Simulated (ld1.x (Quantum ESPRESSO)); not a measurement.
Building the TM semilocal potential for At (Z = 85) (LDA (PZ), scalar-relativistic).

Input for ld1.x (Quantum ESPRESSO) 7.5:

```
&input
   title='At', zed=85., rel=1, dft='PZ', iswitch=3,
   config='[Xe] 4f14 5d10 6s2 6p3',
   nld=3, rlderiv=1.70, eminld=-17.0, emaxld=5.0, deld=0.04
 /
 &inputp
   pseudotype=1, tm=.true., lloc=1,
   nlcc=.true.,
   file_pseudopw='At.pp', file_wfcaegen='ae.wfc', file_wfcncgen='nc.wfc'
 /
3
5S  1  0   2.00   0.00  0.85  0.85  0.0
5D  3  2  10.00   0.00  1.55  1.55  0.0
5P  2  1   6.00   0.00  1.05  1.05  0.0
 &test
   configts(1)='5s2 5p6 5d10 6s2 6p3'
 /
```

Command:

```bash
ld1.x < At.in > At.out
```

Output (shortened: banner, matrices, multipoles, cross overlaps and the repeated all-electron block are left out):

```
Program LD1 v.7.5
     --------------------------- All-electron run ----------------------------

     At
     scalar relativistic calculation

     atomic number is 85.00
     dft =PZ   lsd =0 sic =0 latt =0  beta=0.20 tr2=1.0E-14
     Exchange-correlation= PZ
                           (   1   1   0   0   0   0   0)
     mesh =1285 r(mesh) = 100.21809 a.u. xmin = -7.00 dx = 0.01250
     1 Ry =  13.60569312 eV, c = 137.03599908

     n l     nl                  e(Ry)          e(Ha)          e(eV)
     1 0     1S 1( 2.00)     -7047.8142     -3523.9071    -95890.3968
     2 0     2S 1( 2.00)     -1278.9498      -639.4749    -17400.9990
     2 1     2P 1( 6.00)     -1088.0234      -544.0117    -14803.3125
     3 0     3S 1( 2.00)      -313.0967      -156.5483     -4259.8974
     3 1     3P 1( 6.00)      -258.9565      -129.4782     -3523.2825
     4 0     4S 1( 2.00)       -74.7679       -37.3839     -1017.2685
     4 1     4P 1( 6.00)       -57.0393       -28.5196      -776.0591
     3 2     3D 1(10.00)      -206.2738      -103.1369     -2806.4980
     5 0     5S 1( 2.00)       -15.1369        -7.5685      -205.9483
     5 1     5P 1( 6.00)       -10.0026        -5.0013      -136.0921
     4 2     4D 1(10.00)       -37.3243       -18.6622      -507.8235
     4 3     4F 1(14.00)       -15.7398        -7.8699      -214.1513
     5 2     5D 1(10.00)        -4.3214        -2.1607       -58.7961
     6 0     6S 1( 2.00)        -2.7635        -1.3817       -37.5992
     6 1     6P 1( 3.00)        -1.7172        -0.8586       -23.3640

     final scf error:  5.1E-15 reached in  24 iterations

     Etot =  -45709.750058 Ry,  -22854.875029 Ha, -621912.832015 eV

     Ekin =   52243.803359 Ry,   26121.901679 Ha,  710813.156077 eV
     Encl = -114473.544197 Ry,  -57236.772098 Ha,-1557491.913039 eV
     Eh   =   17317.242121 Ry,    8658.621061 Ha,  235613.082035 eV
     Exc  =    -797.251341 Ry,    -398.625671 Ha,  -10847.157088 eV

     normalization and overlap integrals

     s(1S/1S) =  1.000000  <r> =   0.0153  <r2> =    0.0003  r(max) =   0.0093
     s(2S/2S) =  1.000000  <r> =   0.0643  <r2> =    0.0049  r(max) =   0.0541
     s(2P/2P) =  1.000000  <r> =   0.0588  <r2> =    0.0042  r(max) =   0.0454
     s(3S/3S) =  1.000000  <r> =   0.1660  <r2> =    0.0315  r(max) =   0.1526
     s(3P/3P) =  1.000000  <r> =   0.1686  <r2> =    0.0330  r(max) =   0.1545
     s(4S/4S) =  1.000000  <r> =   0.3634  <r2> =    0.1490  r(max) =   0.3438
     s(4P/4P) =  1.000000  <r> =   0.3887  <r2> =    0.1716  r(max) =   0.3660
     s(3D/3D) =  1.000000  <r> =   0.1529  <r2> =    0.0273  r(max) =   0.1249
     s(5S/5S) =  1.000000  <r> =   0.7876  <r2> =    0.6943  r(max) =   0.7370
     s(5P/5P) =  1.000000  <r> =   0.8942  <r2> =    0.8998  r(max) =   0.8145
     s(4D/4D) =  1.000000  <r> =   0.4066  <r2> =    0.1906  r(max) =   0.3706
     s(4F/4F) =  1.000000  <r> =   0.4177  <r2> =    0.2071  r(max) =   0.3270
     s(5D/5D) =  1.000000  <r> =   1.1185  <r2> =    1.4342  r(max) =   0.9703
     s(6S/6S) =  1.000000  <r> =   1.8812  <r2> =    3.9603  r(max) =   1.6818
     s(6P/6P) =  1.000000  <r> =   2.3490  <r2> =    6.1994  r(max) =   2.0541

     ------------------------ End of All-electron run ------------------------

     --------------------- Generating NC pseudopotential ---------------------

      Generating local pot.: lloc=1, matching radius rcloc =   1.0500

      Computing core charge for nlcc:

       r > 0.63 : true rho core
       r < 0.63 : rho core = a sin(br)/r    a=  80.36  b=   4.23

      Integrated core pseudo-charge :  20.35

      Wfc   5S  rcut= 0.846  Using Troullier-Martins method

      Wfc   5D  rcut= 1.541  Using Troullier-Martins method

     ------------------- End of pseudopotential generation -------------------

     Computing logarithmic derivative in   1.69235
     Computing logarithmic derivative in   1.69235
     Computing the partial wave expansion
     R is outside the sphere for l=    0 j= 0.00
       no projector for channel:   1
     R is outside the sphere for l=    2 j= 0.00

     ---------------------- Testing the pseudopotential ----------------------

     At
     scalar relativistic calculation

     atomic number is 85.00   valence charge is 25.00
     dft =PZ   lsd =0 sic =0 latt =0  beta=0.20 tr2=1.0E-14
     mesh =1285 r(mesh) = 100.21809 xmin = -7.00 dx = 0.01250

     n l     nl             e AE (Ry)        e PS (Ry)    De AE-PS (Ry)
     1 0     5S   1( 2.00)      -15.13692      -15.13733        0.00041
     2 1     5P   1( 6.00)      -10.00258      -10.00272        0.00014
     3 2     5D   1(10.00)       -4.32144       -4.32145        0.00002
     2 0     6S   1( 2.00)       -2.76349       -2.80390        0.04040  !
     3 1     6P   1( 3.00)       -1.71722       -1.73759        0.02037  !

     eps = 5.8E-15  iter = 16

     Etot =  -45709.750058 Ry,  -22854.875029 Ha, -621912.832015 eV
     Etotps =  -584.110499 Ry,    -292.055250 Ha,   -7947.228202 eV

     Ekin =     159.864823 Ry,      79.932412 Ha,    2175.071723 eV
     Encl =   -1029.122679 Ry,    -514.561340 Ha,  -14001.927363 eV
     Ehrt =     392.096823 Ry,     196.048411 Ha,    5334.749047 eV
     Ecxc =    -103.786330 Ry,     -51.893165 Ha,   -1412.084960 eV
     (Ecc =     -55.713236 Ry,     -27.856618 Ha,    -758.017187 eV)
     Epseu=      -3.163135 Ry,      -1.581568 Ha,     -43.036649 eV

     ---------------------- End of pseudopotential test ----------------------
```

The potential misses its own reference levels by up to 0.5 eV. ld1.x takes every shell without a wave as core, so the model core holds the 6p, 6s electrons as well and exchange and correlation see them twice. This cancels in the reference configuration, but the file is broken for other ones, and its errors say nothing about a proper core correction.

Generation and configuration tests took about 1.7 s on one core of a shared server CPU.

Transferability test of the new file with ld1.x, input:

```
&input
   title='At', zed=85., rel=1, dft='PZ', iswitch=2,
   config='[Xe] 4f14 5d10 6s2 6p3'
 /
 &test
   file_pseudo='At.pp', nconf=10,
   configts(1)='5s2 5p6 5d10 6s2 6p3',
   configts(2)='5s2 5p6 5d10 6s2 6p5',
   configts(3)='5s2 5p6 5d10 6s2 6p4',
   configts(4)='5s2 5p6 5d10 6s2 6p2',
   configts(5)='5s2 5p6 5d10 6s1 6p5',
   configts(6)='5s2 5p6 5d10 6s1 6p6',
   configts(7)='5s2 5p6 5d9 6s2 6p6',
   configts(8)='5s2 5p6 5d9 6s2 6p5',
   configts(9)='5s2 5p6 5d10 6s2 6p3', lsdts(9)=1,
   configts(10)='5s2 5p6 5d10 6s2 6p5', lsdts(10)=1
 /
```

```bash
ld1.x < At.test.in > At.test.out
```

Pseudopotential blocks of its output, shortened (energy terms left out):

```
     ---------------------- Testing the pseudopotential ----------------------

     n l     nl             e AE (Ry)        e PS (Ry)    De AE-PS (Ry)
     1 0     5S   1( 2.00)      -15.13692      -15.13733        0.00041
     2 1     5P   1( 6.00)      -10.00258      -10.00272        0.00014
     3 2     5D   1(10.00)       -4.32144       -4.32145        0.00002
     2 0     6S   1( 2.00)       -2.76349       -2.80390        0.04040  !
     3 1     6P   1( 3.00)       -1.71722       -1.73759        0.02037  !

     eps = 8.9E-15  iter = 13

     Etot =  -45709.750058 Ry,  -22854.875029 Ha, -621912.832015 eV
     Etotps =  -584.110500 Ry,    -292.055250 Ha,   -7947.228218 eV

     ---------------------- End of pseudopotential test ----------------------

          ---------------------- Testing the pseudopotential ----------------------

     n l     nl             e AE (Ry)        e PS (Ry)    De AE-PS (Ry)
     1 0     5S   1( 2.00)      -13.72444      -13.69641       -0.02803  !
     2 1     5P   1( 6.00)       -8.59232       -8.56499       -0.02733  !
     3 2     5D   1(10.00)       -2.92042       -2.89412       -0.02630  !
     2 0     6S   1( 2.00)       -1.44522       -1.45407        0.00886  !
     3 1     6P   1( 5.00)       -0.50378       -0.48913       -0.01465  !

     eps = 4.3E-15  iter = 19

     Etot =  -45711.929594 Ry,  -22855.964797 Ha, -621942.486114 eV
     Etotps =  -586.293454 Ry,    -293.146727 Ha,   -7976.928820 eV
     dEtot_ae =      -2.179536 Ry
     dEtot_ps =      -2.182954 Ry,   Delta E=       0.003418 Ry

     ---------------------- End of pseudopotential test ----------------------

          ---------------------- Testing the pseudopotential ----------------------

     n l     nl             e AE (Ry)        e PS (Ry)    De AE-PS (Ry)
     1 0     5S   1( 2.00)      -14.38828      -14.37282       -0.01546  !
     2 1     5P   1( 6.00)       -9.25544       -9.24031       -0.01513  !
     3 2     5D   1(10.00)       -3.58026       -3.56569       -0.01457  !
     2 0     6S   1( 2.00)       -2.07150       -2.09405        0.02255  !
     3 1     6P   1( 4.00)       -1.08031       -1.08066        0.00035

     eps = 8.8E-15  iter = 13

     Etot =  -45711.143738 Ry,  -22855.571869 Ha, -621931.793998 eV
     Etotps =  -585.514859 Ry,    -292.757430 Ha,   -7966.335491 eV
     dEtot_ae =      -1.393680 Ry
     dEtot_ps =      -1.404359 Ry,   Delta E=       0.010679 Ry

     ---------------------- End of pseudopotential test ----------------------

          ---------------------- Testing the pseudopotential ----------------------

     n l     nl             e AE (Ry)        e PS (Ry)    De AE-PS (Ry)
     1 0     5S   1( 2.00)      -15.95503      -15.97298        0.01795  !
     2 1     5P   1( 6.00)      -10.81826      -10.83509        0.01683  !
     3 2     5D   1(10.00)       -5.12820       -5.14410        0.01589  !
     2 0     6S   1( 2.00)       -3.50630       -3.56782        0.06152  !
     3 1     6P   1( 2.00)       -2.40121       -2.44612        0.04491  !

     eps = 5.0E-15  iter = 12

     Etot =  -45707.695408 Ry,  -22853.847704 Ha, -621884.877078 eV
     Etotps =  -582.022564 Ry,    -291.011282 Ha,   -7918.820398 eV
     dEtot_ae =       2.054650 Ry
     dEtot_ps =       2.087936 Ry,   Delta E=      -0.033286 Ry

     ---------------------- End of pseudopotential test ----------------------

          ---------------------- Testing the pseudopotential ----------------------

     n l     nl             e AE (Ry)        e PS (Ry)    De AE-PS (Ry)
     1 0     5S   1( 2.00)      -14.51558      -14.49914       -0.01644  !
     2 1     5P   1( 6.00)       -9.38079       -9.36440       -0.01640  !
     3 2     5D   1(10.00)       -3.69730       -3.68135       -0.01595  !
     2 0     6S   1( 1.00)       -2.14586       -2.16824        0.02238  !
     3 1     6P   1( 5.00)       -1.13178       -1.13059       -0.00119

     eps = 1.6E-15  iter = 12

     Etot =  -45710.141165 Ry,  -22855.070583 Ha, -621918.153300 eV
     Etotps =  -584.489241 Ry,    -292.244620 Ha,   -7952.381246 eV
     dEtot_ae =      -0.391107 Ry
     dEtot_ps =      -0.378741 Ry,   Delta E=      -0.012367 Ry

     ---------------------- End of pseudopotential test ----------------------

          ---------------------- Testing the pseudopotential ----------------------

     n l     nl             e AE (Ry)        e PS (Ry)    De AE-PS (Ry)
     1 0     5S   1( 2.00)      -13.84750      -13.81886       -0.02863  !
     2 1     5P   1( 6.00)       -8.71353       -8.68530       -0.02822  !
     3 2     5D   1(10.00)       -3.03354       -3.00621       -0.02734  !
     2 0     6S   1( 1.00)       -1.51547       -1.52453        0.00907  !
     3 1     6P   1( 6.00)       -0.54854       -0.53290       -0.01564  !

     eps = 3.8E-15  iter = 19

     Etot =  -45710.975441 Ry,  -22855.487721 Ha, -621929.504206 eV
     Etotps =  -585.315042 Ry,    -292.657521 Ha,   -7963.616847 eV
     dEtot_ae =      -1.225383 Ry
     dEtot_ps =      -1.204542 Ry,   Delta E=      -0.020841 Ry

     ---------------------- End of pseudopotential test ----------------------

          ---------------------- Testing the pseudopotential ----------------------

     n l     nl             e AE (Ry)        e PS (Ry)    De AE-PS (Ry)
     1 0     5S   1( 2.00)      -14.16098      -14.11619       -0.04479  !
     2 1     5P   1( 6.00)       -9.00003       -8.95853       -0.04150  !
     3 2     5D   1( 9.00)       -3.26070       -3.22364       -0.03706  !
     2 0     6S   1( 2.00)       -1.58353       -1.58979        0.00626  !
     3 1     6P   1( 6.00)       -0.57424       -0.55714       -0.01710  !

     eps = 8.6E-15  iter = 19

     Etot =  -45709.379224 Ry,  -22854.689612 Ha, -621907.786565 eV
     Etotps =  -583.757432 Ry,    -291.878716 Ha,   -7942.424473 eV
     dEtot_ae =       0.370834 Ry
     dEtot_ps =       0.353069 Ry,   Delta E=       0.017765 Ry

     ---------------------- End of pseudopotential test ----------------------

          ---------------------- Testing the pseudopotential ----------------------

     n l     nl             e AE (Ry)        e PS (Ry)    De AE-PS (Ry)
     1 0     5S   1( 2.00)      -14.84450      -14.81124       -0.03326  !
     2 1     5P   1( 6.00)       -9.68262       -9.65229       -0.03033  !
     3 2     5D   1( 9.00)       -3.93977       -3.91341       -0.02636  !
     2 0     6S   1( 2.00)       -2.22910       -2.24782        0.01872  !
     3 1     6P   1( 5.00)       -1.17280       -1.16927       -0.00352

     eps = 2.6E-15  iter = 18

     Etot =  -45708.511546 Ry,  -22854.255773 Ha, -621895.981200 eV
     Etotps =  -582.900048 Ry,    -291.450024 Ha,   -7930.759174 eV
     dEtot_ae =       1.238512 Ry
     dEtot_ps =       1.210452 Ry,   Delta E=       0.028060 Ry

     ---------------------- End of pseudopotential test ----------------------

          ---------------------- Testing the pseudopotential ----------------------

     n l     nl             e AE (Ry)        e PS (Ry)    De AE-PS (Ry)
     1 0     5S   1( 1.00)      -15.13505      -15.13974        0.00468
     2 1     5P   1( 3.00)      -10.00192      -10.00567        0.00375
     3 2     5D   1( 5.00)       -4.32917       -4.33058        0.00141
     2 0     6S   1( 1.00)       -2.81114       -2.84081        0.02966  !
     3 1     6P   1( 3.00)       -1.77048       -1.77753        0.00705  !
     1 0     5S   2( 1.00)      -15.12123      -15.12399        0.00276
     2 1     5P   2( 3.00)       -9.98605       -9.98900        0.00295
     3 2     5D   2( 5.00)       -4.29612       -4.30142        0.00530  !
     2 0     6S   2( 1.00)       -2.68846       -2.75351        0.06505  !
     3 1     6P   2( 0.00)       -1.63121       -1.68392        0.05271  !

     eps = 5.5E-15  iter = 21

     Etot =  -45709.850043 Ry,  -22854.925022 Ha, -621914.192386 eV
     Etotps =  -584.180139 Ry,    -292.090070 Ha,   -7948.175700 eV
     dEtot_ae =      -0.099985 Ry
     dEtot_ps =      -0.069639 Ry,   Delta E=      -0.030347 Ry

     ---------------------- End of pseudopotential test ----------------------

          ---------------------- Testing the pseudopotential ----------------------

     n l     nl             e AE (Ry)        e PS (Ry)    De AE-PS (Ry)
     1 0     5S   1( 1.00)      -13.72517      -13.69769       -0.02748  !
     2 1     5P   1( 3.00)       -8.59331       -8.56639       -0.02692  !
     3 2     5D   1( 5.00)       -2.92360       -2.89718       -0.02642  !
     2 0     6S   1( 1.00)       -1.45939       -1.46510        0.00571  !
     3 1     6P   1( 3.00)       -0.51883       -0.50083       -0.01800  !
     1 0     5S   2( 1.00)      -13.72152      -13.69357       -0.02795  !
     2 1     5P   2( 3.00)       -8.58917       -8.56205       -0.02712  !
     3 2     5D   2( 5.00)       -2.91509       -2.88953       -0.02556  !
     2 0     6S   2( 1.00)       -1.42856       -1.44143        0.01286  !
     3 1     6P   2( 2.00)       -0.48638       -0.47595       -0.01043  !

     eps = 4.1E-15  iter = 19

     Etot =  -45711.937689 Ry,  -22855.968844 Ha, -621942.596254 eV
     Etotps =  -586.299670 Ry,    -293.149835 Ha,   -7977.013390 eV
     dEtot_ae =      -2.187631 Ry
     dEtot_ps =      -2.189170 Ry,   Delta E=       0.001539 Ry

     ---------------------- End of pseudopotential test ----------------------
```
